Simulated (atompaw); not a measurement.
**Reading a pseudo-wave (Ac)**

Columns: radius, all-electron u(r) and pseudo u(r) of the 6p shell (level -20.12 eV) of actinium in the configuration [Xe] 4f14 5d10 6s2 6p6 6d1 7s2 7p0; PBE, scalar-relativistic, PAW (atompaw) scheme, atompaw 4.2.0.5.

```csv
r (bohr),all-electron,pseudo
0.115,-0.2076,0.0028
0.231,0.2221,0.0114
0.346,0.2009,0.0256
0.462,-0.1624,0.0461
0.577,-0.4068,0.0725
0.692,-0.4281,0.1052
0.808,-0.2822,0.1448
0.923,-0.0580,0.1905
1.038,0.1800,0.2425
1.154,0.3954,0.3007
1.269,0.5677,0.3631
1.385,0.6956,0.4291
1.500,0.7796,0.4953
1.615,0.8266,0.5592
1.731,0.8434,0.6173
1.846,0.8364,0.6642
1.962,0.8117,0.6960
2.077,0.7749,0.7085
2.192,0.7299,0.6999
2.308,0.6799,0.6709
2.423,0.6281,0.6270
2.538,0.5761,0.5761
2.654,0.5248,0.5248
2.769,0.4761,0.4761
2.885,0.4297,0.4297
3.000,0.3869,0.3869
```

How many radial nodes do the two functions have?

The all-electron 6p function has n − l − 1 = 4 (the table is too coarse to show those close to the nucleus); the pseudo-wave has 0, since the states of the same l below it are removed with the core.

At about which radius was the pseudo-wave matched?

2.55 bohr, where the columns begin to agree (steps of 0.12 bohr).

Is the pseudo-wave norm-conserving?

No, it belongs to a PAW set: the norm inside the radius is not constrained, and the difference is carried by the augmentation charge.

Cost: the atompaw run behind this took 17 s of wall time on one thread (processor not recorded).
